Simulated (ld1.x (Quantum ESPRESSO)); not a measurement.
**PBEsol TM dataset for calcium (Ca), fully relativistic all-electron reference.**

```json
{
 "Element": "calcium",
 "Generator": "ld1.x (Quantum ESPRESSO) 7.5",
 "Type": "norm-conserving Troullier–Martins (Kleinman–Bylander form)",
 "Functional": "PBEsol",
 "Relativity": "fully relativistic",
 "Frozen core": "[Ne]",
 "Valence charge": "10",
 "Reference configuration": "3s2 3p6 3d0 4s1 4p0 (charge +1)",
 "Partial waves": "3s (bound): rc 1.05 bohr; 3p (bound): rc 1.45 bohr; 3d (bound, empty): rc 1.95 bohr",
 "Local potential": "all-electron potential smoothed inside 1.70 bohr (lloc = -1)",
 "Core correction": "Bessel-smoothed model core, default radius (core density twice the valence density)"
}
```

Open shells are filled in proportion to 2j + 1 (rel_dist='average').

Occupied shells without a wave of their own: 4s. They enter only through the test configuration that unscreens the potential, and ld1.x also counts them in the model core charge.

All-electron outer shells of the reference configuration (PBEsol, scalar-relativistic, ld1.x):

| shell | level (eV) | outermost node (bohr) | outermost maximum (bohr) |
| --- | --- | --- | --- |
| 2p | -341.49 | – | 0.25 |
| 3s | -53.87 | 0.45 | 0.99 |
| 3p | -34.83 | 0.42 | 1.04 |
| 4s | -8.94 | 1.42 | 3.17 |
| 3d | -8.34 | – | 1.24 |
| 4p | -5.91 | 1.60 | 3.83 |

Calculated quality:

```
Ghost test               : no extra level below or beside the all-electron valence levels (s, p1/2, p3/2, d3/2, d5/2, f tested) (spherical-Bessel basis up to 400 Ry, 20 bohr box)
Largest excitation error : -245 meV (all-electron minus pseudo) for 3s2 3p5 3d0 4s2 4p0, out of 7 test configurations
```

ld1.x takes every shell without a wave as core, so the model core holds the 4s electrons as well and exchange and correlation see them twice. This cancels in the reference configuration, but the file is broken for other ones, and its errors say nothing about a proper core correction.

Generation and tests took about 2.6 s on one core of a shared server CPU.
